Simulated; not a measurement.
A set of 12 reactions (redistribution), with CCSD(T)/CBS values in kJ/mol:

| reaction | ΔE |
| --- | --- |
| `C[C](F)(F)[GeH3]` + `Cl[Si](Cl)(Cl)[SeH]` → `Cl[Si](Cl)(Cl)[GeH3]` + `CC(F)(F)[SeH]` | 56.2 |
| `O[SiH2]N[SiH2][SiH3]` + `C[O][GeH2][OH]` → `CO[SiH2]N[SiH2]O` + `[OH][GeH2][SiH3]` | -82.5 |
| `[OH][GaH][CH2][SiH3]` + `[F][GeH2][GaH2]` → `[OH][GaH][GaH2]` + `[F][GeH2][CH2][SiH3]` | -6.5 |
| `B[SiH2][SiH2]CF` + `[F][SnH3]` → `B[SiH2]F` + `FC[SiH2][SnH3]` | -80.3 |
| `O[SiH2][SnH2][SiH3]` + `CC([SiH3])BCl` → `[SiH3]C([SiH3])BCl` + `[CH3][SnH2][SiH2]O` | -19.6 |
| `C[SiH]([SiH3])[SeH]` + `O[SiH2]F` → `[SiH3][SiH2][SeH]` + `C[SiH](O)F` | -8.1 |
| `CN([SiH2]O)[SiH2]Cl` + `CN([SiH3])[SiH2]F` → `CN([SiH3])[SiH2]Cl` + `CN([SiH2]O)[SiH2]F` | -7.4 |
| `[CH3][InH][CH2]F` + `[CH3][Al]([CH3])[CH2]Cl` → `[CH3][InH][CH2]Cl` + `[CH3][Al]([CH3])[CH2]F` | 12.3 |
| `B[TeH]` + `C=CN(C)[SiH3]` → `BN(C)C=C` + `[SiH3][TeH]` | -85.0 |
| `C[CH2][AlH][SiH3]` + `CO[SiH](F)OC` → `CO[SiH](F)O[SiH3]` + `C[CH2][AlH][CH3]` | -197.4 |
| `Cl[Si](Cl)(Cl)[SeH]` + `BSC=C` → `C=CS[Si](Cl)(Cl)Cl` + `B[SeH]` | 18.9 |
| `BC(=C)BO` + `C[SiH2]S[SiH3]` → `OBS[SiH3]` + `BC(=C)[SiH2]C` | 19.3 |

Program: an electronic-structure code. Geometries: PBE0-D4/def2-TZVP. ΔE: electronic, gas phase. CCSD(T)/CBS adds triple-zeta CCSD(T) − MP2 to the extrapolated MP2 energy (def2 sets, frozen cores). DFT in def2-TZVPP. B3LYP here is the variant with VWN-RPA as its local correlation; programs differ in this. Elements past krypton have def2 core potentials. For Ga, Ge, In, Se, Sn, Te outer-core shells are correlated without core-valence functions, which leaves a few kJ/mol of doubt a bond. Scalar relativity is left out up to krypton. One conformer a species, not always the lowest. Close contacts that the SMILES don't draw, and that count in the energies: F···B 1.84 Å in `B[SiH2][SiH2]CF`; Cl···Al 2.50 Å in `[CH3][Al]([CH3])[CH2]Cl`.

Q: Give the mean, mean absolute and largest difference (level minus CCSD(T)/CBS, kJ/mol) for: PBE-D4, PBE0-D4, B3LYP-D4, ωB97X-V, ωB97M-V, PBE, r2SCAN, PBE0, B3LYP, MP2/def2-TZVPP, CCSD(T)/def2-TZVPP, HF/def2-QZVPP, MP2/CBS(def2), CCSD/CBS(def2). (An estimate is asked.)

A: the program gave:
| level | mean | mean absolute | largest |
| --- | --- | --- | --- |
| PBE-D4 | 5.4 | 8.7 | 30.0 |
| PBE0-D4 | 3.6 | 5.9 | 21.0 |
| B3LYP-D4 | 0.9 | 2.8 | 7.0 |
| ωB97X-V | 2.1 | 3.3 | 10.3 |
| ωB97M-V | 0.5 | 2.4 | 6.4 |
| PBE | 5.0 | 9.2 | 30.1 |
| r2SCAN | 2.4 | 4.4 | 14.5 |
| PBE0 | 3.2 | 6.2 | 20.9 |
| B3LYP | 0.2 | 4.0 | 8.5 |
| MP2/def2-TZVPP | -1.1 | 3.2 | -11.1 |
| CCSD(T)/def2-TZVPP | 0.4 | 2.3 | 4.9 |
| HF/def2-QZVPP | -3.7 | 7.3 | -41.4 |
| MP2/CBS(def2) | -1.5 | 3.3 | -16.0 |
| CCSD/CBS(def2) | -1.0 | 1.9 | -9.3 |

The largest T1 diagnostic in the set is 0.015, for `B[TeH]` (customary mark 0.02).

CCSD(T)/CBS is a level of theory with its own doubt, and the functionals carry their triple-zeta basis error, so these figures describe this set and don't rank the functionals.

Wall-clock times of runs on species here (5 to 15 atoms): PBE-D4/def2-TZVPP single point (47 runs), 1 to 7.5 s each on 2 to 4 threads, plus one NVIDIA H100 GPU for 7 of the runs; B3LYP-D4/def2-TZVPP single point (47 runs), 1.2 to 13 s each on 2 to 4 threads, plus one NVIDIA H100 GPU for 7 of the runs; wB97X-V/def2-TZVPP single point (47 runs), 2.6 to 20 s each on 2 to 4 threads, plus one NVIDIA H100 GPU for 7 of the runs; MP2/def2-QZVPP single point (44 runs), 3.6 to 58 s each on 2 to 4 threads, plus one NVIDIA H100 GPU for 7 of the runs; CCSD(T)/def2-TZVPP single point (47 runs), 3.3 s to 7.4 min each on 2 to 4 threads, plus one NVIDIA H100 GPU for 8 of the runs; CCSD(T)/def2-QZVPP single point (3 runs), 14 s to 7.5 min each on 2 threads, plus one NVIDIA H100 GPU for one of the runs. They ran on various AMD EPYC, Arm Neoverse and Intel Xeon processors (where recorded). Some hosts and some GPUs were shared, so the times are rough. The program was a development build.
